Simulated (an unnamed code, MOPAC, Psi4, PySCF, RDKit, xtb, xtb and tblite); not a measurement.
Internal rotation in SMILES [GeH3][CH2]c1ccco1. Scanned: dihedral Ge1–C2–C3–O7; all other coordinates were relaxed at B3LYP-D3(BJ)/def2-SVP. Points at φ and −φ are mirror images.

Geometry of the scan point at -45° (Å):
```
15

Ge     2.3986     0.0066     0.6041
C      1.0462    -0.6392    -0.7011
C     -0.3418    -0.2260    -0.3746
C     -1.3631     0.3186    -1.1073
C     -2.4594     0.5189    -0.2002
C     -2.0240     0.0881     1.0185
O     -0.7425    -0.3596     0.9247
H      3.8054    -0.2790     0.0330
H      2.2308     1.5239     0.8197
H      2.2453    -0.7292     1.9476
H      1.1405    -1.7392    -0.7358
H      1.3127    -0.2615    -1.6987
H     -1.3363     0.5456    -2.1707
H     -3.4400     0.9301    -0.4299
H     -2.4788     0.0364     2.0037
```

Levels: GFN2-xTB, on its own relaxed geometries (the stored frames are those of B3LYP-D3(BJ)/def2-SVP) (xtb and tblite); B3LYP/def2-TZVP // B3LYP-D3(BJ)/def2-SVP (Psi4); B3LYP-D3(BJ)/def2-TZVP // B3LYP-D3(BJ)/def2-SVP (Psi4); PBE/def2-TZVP // B3LYP-D3(BJ)/def2-SVP (Psi4); PBE-D3(BJ)/def2-TZVP // B3LYP-D3(BJ)/def2-SVP (Psi4); wB97X-D/def2-TZVP // B3LYP-D3(BJ)/def2-SVP (Psi4); RHF/cc-pVDZ // B3LYP-D3(BJ)/def2-SVP (unnamed code); MP2/cc-pVDZ = MP2 on RHF/cc-pVDZ, cores with 3d frozen // B3LYP-D3(BJ)/def2-SVP in the unnamed code; CCSD/cc-pVDZ = CCSD on RHF/cc-pVDZ, cores with 3d frozen // B3LYP-D3(BJ)/def2-SVP (unnamed code); CCSD(T)/cc-pVDZ = CCSD(T) on RHF/cc-pVDZ, cores with 3d frozen // B3LYP-D3(BJ)/def2-SVP in the unnamed code; RHF/cc-pVTZ // B3LYP-D3(BJ)/def2-SVP (unnamed code); MP2/cc-pVTZ = MP2 on RHF/cc-pVTZ, cores with 3d frozen // B3LYP-D3(BJ)/def2-SVP (unnamed code); UFF // B3LYP-D3(BJ)/def2-SVP (RDKit); AM1, restricted, heats of formation // B3LYP-D3(BJ)/def2-SVP (MOPAC); PM7, restricted, heats of formation // B3LYP-D3(BJ)/def2-SVP (MOPAC); GFN1-xTB // B3LYP-D3(BJ)/def2-SVP (xtb); RKS-B3LYP/6-31G* = restricted B3LYP/6-31G*, spherical d, density fitting // B3LYP-D3(BJ)/def2-SVP (PySCF); RKS-BP86/6-31G* = restricted BP86/6-31G*, spherical d, density fitting // B3LYP-D3(BJ)/def2-SVP in PySCF; RKS-B3LYP/3-21G = restricted B3LYP/3-21G, density fitting // B3LYP-D3(BJ)/def2-SVP (PySCF 2.14.0); RHF/6-31G* = restricted Hartree-Fock/6-31G*, spherical d, density fitting // B3LYP-D3(BJ)/def2-SVP (PySCF).

Least-squares fit of E(φ) = a0 + Σ (a_n cos nφ + b_n sin nφ), n = 1 to 4, to the 12 scan points, in kcal/mol above the lowest point of each profile (levels whose profile four harmonics don't fit are not listed):

| method | a0 | a1 | b1 | a2 | b2 | a3 | b3 | a4 | b4 | rms of fit |
|---|---|---|---|---|---|---|---|---|---|---|
| GFN2-xTB | 2.21 | -1.81 | 0.00 | -0.46 | 0.00 | -0.06 | 0.00 | -0.05 | 0.00 | 0.01 |
| B3LYP/def2-TZVP | 0.82 | -0.02 | 0.00 | 0.64 | 0.00 | 0.38 | 0.00 | 0.04 | 0.00 | 0.01 |
| B3LYP-D3(BJ)/def2-TZVP | 0.75 | 0.08 | 0.00 | 0.60 | 0.00 | 0.38 | 0.00 | 0.05 | 0.00 | 0.00 |
| PBE/def2-TZVP | 0.75 | 0.06 | 0.00 | 0.62 | 0.00 | 0.33 | 0.00 | 0.04 | 0.00 | 0.01 |
| PBE-D3(BJ)/def2-TZVP | 0.72 | 0.11 | 0.00 | 0.61 | 0.00 | 0.33 | 0.00 | 0.04 | 0.00 | 0.01 |
| wB97X-D/def2-TZVP | 0.61 | 0.15 | 0.00 | 0.46 | 0.00 | 0.36 | 0.00 | 0.03 | 0.00 | 0.01 |
| RHF/cc-pVDZ | 0.78 | -0.35 | 0.00 | 0.45 | 0.00 | 0.48 | 0.00 | 0.08 | 0.00 | 0.00 |
| MP2/cc-pVDZ | 0.46 | -0.29 | 0.00 | 0.30 | 0.00 | 0.23 | 0.00 | 0.09 | 0.00 | 0.00 |
| CCSD/cc-pVDZ | 0.54 | -0.31 | 0.00 | 0.27 | 0.00 | 0.32 | 0.00 | 0.09 | 0.00 | 0.00 |
| CCSD(T)/cc-pVDZ | 0.51 | -0.30 | 0.00 | 0.26 | 0.00 | 0.29 | 0.00 | 0.10 | 0.00 | 0.00 |
| RHF/cc-pVTZ | 0.89 | -0.13 | 0.00 | 0.56 | 0.00 | 0.56 | 0.00 | 0.06 | 0.00 | 0.00 |
| MP2/cc-pVTZ | 0.52 | -0.05 | 0.00 | 0.33 | 0.00 | 0.34 | 0.00 | 0.05 | 0.00 | 0.01 |
| UFF | 0.85 | 0.30 | 0.00 | 0.92 | 0.00 | -0.02 | 0.00 | 0.06 | 0.00 | 0.01 |
| AM1 | 0.80 | 0.50 | 0.00 | 0.85 | 0.00 | 0.09 | 0.00 | -0.01 | 0.00 | 0.01 |
| PM7 | 0.48 | 0.18 | 0.00 | 0.46 | 0.00 | -0.01 | 0.00 | -0.02 | 0.00 | 0.01 |
| GFN1-xTB | 1.13 | -1.27 | 0.00 | -0.07 | 0.00 | 0.28 | 0.00 | -0.06 | 0.00 | 0.00 |
| RKS-B3LYP/6-31G* | 0.80 | -0.27 | 0.00 | 0.63 | 0.00 | 0.29 | 0.00 | 0.07 | 0.00 | 0.01 |
| RKS-BP86/6-31G* | 0.75 | -0.22 | 0.00 | 0.63 | 0.00 | 0.24 | 0.00 | 0.06 | 0.00 | 0.01 |
| RKS-B3LYP/3-21G | 1.25 | -1.19 | 0.00 | -0.29 | 0.00 | 0.10 | 0.00 | 0.13 | 0.00 | 0.02 |
| RHF/6-31G* | 0.82 | -0.23 | 0.00 | 0.56 | 0.00 | 0.44 | 0.00 | 0.08 | 0.00 | 0.00 |
